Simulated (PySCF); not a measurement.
# C2H6Si2 (charge 0, multiplicity 1)

Method: B3LYP-D3(BJ)/def2-TZVP (PySCF 2.14.0). In this run the bonds changed from the drawn structure C[Si@@H]1C=[SiH]1.

```
Item                                   Result
-------------  ------------------------------
HOMO                                 -6.44 eV
dipole moment                          1.08 D
LUMO                                 -1.39 eV
HOMO–LUMO gap                         5.05 eV
total energy                     -658.8583 Ha
cost           around 60 core-seconds (rough)
```

Bonded distances (Å): C1–Si2 1.871, C1–H5 1.093, C1–H6 1.091, C1–H7 1.092, Si2–C3 1.799, Si2–Si4 2.565, Si2–H8 1.484, Si2–H10 1.576, C3–Si4 1.736, C3–H9 1.078. Bond angles (°): Si2–C1–H5 109.8, Si2–C1–H6 110.6, Si2–C1–H7 111.3, H5–C1–H6 108.1, H5–C1–H7 107.9, H6–C1–H7 109.0, C1–Si2–C3 121.2, C1–Si2–Si4 125.2, C1–Si2–H8 109.9, C1–Si2–H10 106.9, C3–Si2–Si4 42.5, C3–Si2–H8 119.3, C3–Si2–H10 91.2, Si4–Si2–H8 122.5, Si4–Si2–H10 48.7, H8–Si2–H10 103.7, Si2–C3–Si4 93.0, Si2–C3–H9 132.7, Si4–C3–H9 134.3, Si2–Si4–C3 44.4.
